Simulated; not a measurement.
Computed with an electronic-structure code on PBE0-D4/def2-TZVP structures; ΔE is electronic, products minus reactants. CCSD(T)/CBS adds triple-zeta CCSD(T) − MP2 to the extrapolated MP2 energy (def2 sets, frozen cores). This one scheme is used for every species. Functionals use def2-TZVPP. B3LYP here is the variant with VWN-RPA as its local correlation; programs differ in this. Each species was taken in one conformer, which may not be the lowest.

Consider the ligand exchange at a B–N bond: `NB1CO1` + H–F → `FB1CO1` + NH₃.

Q: Is it downhill or uphill in electronic energy at CCSD(T)/CBS, and by how much? (Estimate.)

A: The calculation gave: Downhill: ΔE = -0.17 eV.

Q: What do these levels give: revPBE-D4, BLYP-D4, B3LYP-D4, CAM-B3LYP-D4, ωB97M-V, PBE-QIDH, revPBE, B3LYP, CAM-B3LYP, HF/def2-SVP, MP2/CBS(def2), CCSD/CBS(def2)? (Best estimate.)

A: Computed: revPBE-D4 -0.15, BLYP-D4 -0.22, B3LYP-D4 -0.20, CAM-B3LYP-D4 -0.19, ωB97M-V -0.19, PBE-QIDH -0.15, revPBE -0.21, B3LYP -0.23, CAM-B3LYP -0.21, HF/def2-SVP -0.28, MP2/CBS(def2) -0.13, CCSD/CBS(def2) -0.17 eV.

Largest T1 diagnostic among the species: 0.014.

In def2-TZVPP, CCSD(T) changes the Hartree–Fock value by +0.08 eV (the triples alone add +0.00 eV) and MP2 changes it by +0.12 eV. From BLYP to BHLYP (50 % exact exchange), in def2-TZVPP and without D4, ΔE moves by +0.05 eV. At CCSD(T), def2-SVP lies −0.11 eV from the extrapolated value and def2-TZVPP −0.03 eV.

Wall-clock times of runs on species here (2 to 8 atoms): CCSD(T)/def2-SVP single point (4 runs), 0.15 to 1.9 s each; CAM-B3LYP-D4/def2-TZVPP single point (4 runs), 0.2 to 2.4 s each; B97M-V/def2-TZVPP single point (4 runs), 0.45 to 6.5 s each; PBE0-D4/def2-TZVP vibrational analysis (4 runs), 1.2 to 77 s each. They ran on 2 threads of various AMD EPYC, Arm Neoverse and Intel Xeon processors (where recorded). Some hosts were shared, and the program was a development build.
